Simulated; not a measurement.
`CC[AsH]OC`. Charge 0, multiplicity 1.

```xyz
14

C    -0.536   -1.083    1.757
C    -0.185   -1.528    0.348
As   -0.701   -0.187   -0.983
O     0.674    0.911   -0.588
C     0.617    2.197   -1.155
H    -0.025   -0.151    2.008
H    -0.238   -1.834    2.493
H    -1.611   -0.916    1.868
H    -0.700   -2.454    0.077
H     0.888   -1.699    0.237
H    -0.035   -0.919   -2.160
H     0.813    2.179   -2.235
H     1.392    2.802   -0.678
H    -0.353    2.683   -0.990
```

(1) List the harmonic frequencies (cm⁻¹, unscaled) at PBE0-D4/def2-TZVP. (An estimate is asked.)

(2) Is this a minimum?

(3) Give the ideal-gas thermochemistry at 298.15 K and 1 bar (rigid rotor, harmonic oscillator; point group C1, symmetry number 1).

Results:

(1) The program gave: 43, 77, 138, 150, 239, 244, 320, 575, 613, 706, 753, 808, 978, 993, 1079, 1121, 1178, 1198, 1252, 1261, 1405, 1446, 1470, 1487, 1489, 1498, 1499, 2118, 2996, 3046, 3052, 3062, 3108, 3109, 3120, 3134.

(2) Yes, all 36 modes are real.

(3) Zero-point energy 303.6 kJ/mol; H(298) − E = 327.1 kJ/mol; entropy 375.0 J/(mol·K), of which translation 170.1, rotation 114.0, vibration 90.9; G(298) − E = 215.3 kJ/mol. Modes under 100 cm⁻¹ are hindered rotations or soft bends, so the harmonic entropy is rough.

Wall times of runs on this molecule (14 atoms): PBE0-D4/def2-TZVP relaxation, 28 s; PBE0-D4/def2-TZVP vibrational analysis, 1.8 min. They ran on one NVIDIA H100 GPU, with 2 threads (processor not recorded). Some GPUs were shared, so the times are rough. The program was a development build.
